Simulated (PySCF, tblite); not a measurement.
Isomers of C6H7F2 (doublet state). Computed values, GFN2-xTB/tblite, gas phase, harmonic and unscaled. This tight-binding method is rough: wavenumbers can miss measured ones by several per cent, in bad cases by 10 to 20. One conformer each. Open shells enter through the occupations alone, without spin polarisation, and single modes of such species can be off by tens of per cent.

Electronic energies: B3LYP/pcH-1 single points on the GFN2-xTB geometries (PySCF, gas phase).

```tsv
SMILES	electronic energy, lowest = 0 (kcal/mol)
[CH2]C/C=C\C=C(F)F	7.3
C=C=[C][C@@H](C)C(F)F	0.0
C=C=C[C@H](C)[C](F)F	11.9
```

Task: How do GFN2-xTB zero-point energies change the relative energies?

Result: 
```csv
SMILES,ZPE (kcal/mol),of it from modes above 1550 cm⁻¹,electronic (kcal/mol),"with ZPE, lowest = 0 (kcal/mol)",lowest mode (cm⁻¹),rings
C=C=[C][C@@H](C)C(F)F,68.1,33.4,0.0,0.0,22,0
[CH2]C/C=C\C=C(F)F,68.0,35.1,7.3,7.2,55,0
C=C=C[C@H](C)[C](F)F,68.7,33.4,11.9,12.4,42,0
```

The zero-point energies span 0.7 kcal/mol, from `[CH2]C/C=C\C=C(F)F` to `C=C=C[C@H](C)[C](F)F`. The order is unchanged.

Task: And how do the electronic energies of GFN2-xTB itself compare?

Result: `C=C=[C][C@@H](C)C(F)F` 0.0; `[CH2]C/C=C\C=C(F)F` 10.0; `C=C=C[C@H](C)[C](F)F` 13.1 kcal/mol, lowest = 0. Against the energies above, taken from the same isomer `C=C=[C][C@@H](C)C(F)F`, the largest difference is 2.7 kcal/mol.

Wall-clock times with 15 atoms in the input: PySCF (3 runs), 66 s to 2.3 min each. They ran on one thread of various Arm Neoverse and Intel Xeon processors. Each time covers all that its run computed. The hosts were shared with other jobs, which can slow a run.
